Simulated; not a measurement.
Program: an electronic-structure code.

The input (input.yaml):

```yaml
crystal:
  periodic: [false, false, false]
  atoms:
    - { symbol: B, position_ang: [-1.950613, 0.564534, 0.526477] }
    - { symbol: Sb, position_ang: [-0.678209, -0.446442, 2.040976] }
    - { symbol: Si, position_ang: [1.382246, 0.4167, 0.668595] }
    - { symbol: O, position_ang: [1.144605, 0.372298, -0.955729] }
    - { symbol: Zn, position_ang: [0.788212, -0.644399, -2.375065] }
    - { symbol: H, position_ang: [-1.978235, 1.769505, 0.516368] }
    - { symbol: H, position_ang: [-2.632764, -0.04922, -0.255068] }
    - { symbol: H, position_ang: [-0.677603, -1.991907, 1.269144] }
    - { symbol: H, position_ang: [1.620266, 1.818772, 1.121979] }
    - { symbol: H, position_ang: [2.550614, -0.422523, 1.08797] }
    - { symbol: H, position_ang: [0.496881, -1.44452, -3.625047] }
basis:
  gaussian: { orbitals: def2-SVP }
hamiltonian:
  xc: b3lyp
neb:
  order_check: false
  images: 7
  f_tol: 0.03
  max_iterations: 6
  final_atoms:
    - { symbol: B, position_ang: [-2.22975234, 0.08883022, 0.28881135] }
    - { symbol: Sb, position_ang: [-0.77122013, 0.55542738, 1.91294949] }
    - { symbol: Si, position_ang: [1.23132078, 0.48276381, 0.2994113] }
    - { symbol: O, position_ang: [1.40450699, 1.42742866, -0.92225131] }
    - { symbol: Zn, position_ang: [2.39175071, 3.36838197, -1.74322639] }
    - { symbol: H, position_ang: [-2.30209977, 0.84575285, -0.64113969] }
    - { symbol: H, position_ang: [-2.97968878, -0.84336029, 0.40639566] }
    - { symbol: H, position_ang: [-0.5137149, -1.05107729, 2.46972521] }
    - { symbol: H, position_ang: [2.3459422, -0.39416923, 0.78753842] }
    - { symbol: H, position_ang: [0.80876304, -2.02197346, -1.70141496] }
    - { symbol: H, position_ang: [0.67959219, -2.51520661, -1.13619908] }
  initial_path:
    images:
      - { positions_ang: [[-1.950613, 0.564534, 0.526477], [-0.678209, -0.446442, 2.040976], [1.382246, 0.4167, 0.668595], [1.144605, 0.372298, -0.955729], [0.788212, -0.644399, -2.375065], [-1.978235, 1.769505, 0.516368], [-2.632764, -0.04922, -0.255068], [-0.677603, -1.991907, 1.269144], [1.620266, 1.818772, 1.121979], [2.550614, -0.422523, 1.08797], [0.496881, -1.44452, -3.625047]] }
      - { positions_ang: [[-1.92464784, 0.47125883, 0.3893845], [-0.67140709, -0.38553621, 1.96924225], [1.39681404, 0.37414424, 0.61548066], [1.14517052, 0.50918747, -0.98760298], [0.68367, 0.07225005, -2.15997859], [-1.97382179, 1.66385904, 0.26884126], [-2.55733241, -0.20176702, -0.35759902], [-0.64808882, -1.97097571, 1.29606637], [1.80337434, 1.64515388, 1.15612234], [2.45681946, -0.58192359, 0.87796952], [0.35484958, -1.65285298, -3.0473263]] }
      - { positions_ang: [[-1.89868267, 0.37798366, 0.25229199], [-0.66460518, -0.32463042, 1.89750851], [1.41138208, 0.33158849, 0.56236632], [1.14573605, 0.64607693, -1.01947696], [0.579128, 0.78889911, -1.94489218], [-1.96940858, 1.55821308, 0.02131451], [-2.48190081, -0.35431403, -0.46013005], [-0.61857465, -1.95004442, 1.32298875], [1.98648268, 1.47153576, 1.19026569], [2.36302492, -0.74132419, 0.66796903], [0.21281815, -1.86118597, -2.46960561]] }
      - { positions_ang: [[-1.87271751, 0.28470848, 0.11519949], [-0.65780328, -0.26372463, 1.82577476], [1.42595012, 0.28903273, 0.50925198], [1.14630157, 0.7829664, -1.05135094], [0.47458601, 1.50554816, -1.72980576], [-1.96499537, 1.45256713, -0.22621223], [-2.40646922, -0.50686105, -0.56266107], [-0.58906047, -1.92911313, 1.34991112], [2.16959103, 1.29791764, 1.22440903], [2.26923038, -0.90072478, 0.45796855], [0.07078673, -2.06951895, -1.89188491]] }
      - { positions_ang: [[-1.84675234, 0.19143331, -0.02189301], [-0.65100137, -0.20281884, 1.75404101], [1.44051816, 0.24647697, 0.45613764], [1.1468671, 0.91985587, -1.08322492], [0.37004401, 2.22219722, -1.51471935], [-1.96058216, 1.34692117, -0.47373898], [-2.33103762, -0.65940807, -0.66519209], [-0.55954629, -1.90818183, 1.37683349], [2.35269937, 1.12429952, 1.25855237], [2.17543584, -1.06012538, 0.24796806], [-0.07124469, -2.27785193, -1.31416422]] }
      - { positions_ang: [[-1.94250234, 0.16578254, 0.05578308], [-0.68105606, -0.01325728, 1.79376813], [1.38821882, 0.30554868, 0.41695605], [1.21127707, 1.04674906, -1.04298152], [0.87547068, 2.5087434, -1.57184611], [-2.04596156, 1.22162909, -0.51558916], [-2.49320041, -0.70539612, -0.39729515], [-0.54808844, -1.6939057, 1.65005642], [2.35101008, 0.74468233, 1.14079888], [1.83376764, -1.3005874, -0.23937769], [0.11646453, -2.3371906, -1.26967293]] }
      - { positions_ang: [[-2.03825234, 0.14013176, 0.13345917], [-0.71111075, 0.17630427, 1.83349525], [1.33591947, 0.36462039, 0.37777447], [1.27568704, 1.17364226, -1.00273812], [1.38089736, 2.79528959, -1.62897287], [-2.13134097, 1.09633701, -0.55743933], [-2.6553632, -0.75138418, -0.12939821], [-0.53663059, -1.47962956, 1.92327935], [2.34932078, 0.36506514, 1.02304539], [1.49209944, -1.54104942, -0.72672345], [0.30417375, -2.39652927, -1.22518165]] }
      - { positions_ang: [[-2.13400234, 0.11448099, 0.21113526], [-0.74116544, 0.36586583, 1.87322237], [1.28362013, 0.4236921, 0.33859288], [1.34009702, 1.30053546, -0.96249471], [1.88632404, 3.08183578, -1.68609963], [-2.21672037, 0.97104493, -0.59928951], [-2.81752599, -0.79737223, 0.13849873], [-0.52517274, -1.26535342, 2.19650228], [2.34763149, -0.01455205, 0.90529191], [1.15043124, -1.78151144, -1.21406921], [0.49188297, -2.45586794, -1.18069037]] }
      - { positions_ang: [[-2.22975234, 0.08883022, 0.28881135], [-0.77122013, 0.55542738, 1.91294949], [1.23132078, 0.48276381, 0.2994113], [1.40450699, 1.42742866, -0.92225131], [2.39175071, 3.36838197, -1.74322639], [-2.30209977, 0.84575285, -0.64113969], [-2.97968878, -0.84336029, 0.40639566], [-0.5137149, -1.05107729, 2.46972521], [2.3459422, -0.39416923, 0.78753842], [0.80876304, -2.02197346, -1.70141496], [0.67959219, -2.51520661, -1.13619908]] }
  spring: -5.0
```

Run as:

```bash
$ dft run input.yaml --threads 2 --pin off --max-ram 3072MiB --backend cpu --events-out ev --progress --plain --runs-dir out
```

Problem. What does the program answer?

Solution. The program refused the input.

```
Error: invalid value for `neb.spring`: must be finite and > 0; got -5 eV/Å²
```

Cost: a run of the B3LYP/def2-SVP path search behind this (11 atoms in its input) lasted 0.03 s of wall time on 2 threads of Intel Xeon Platinum 8488C (Sapphire Rapids), with a peak memory of 0.05 GiB. The host was shared with other jobs. The program was a development build.
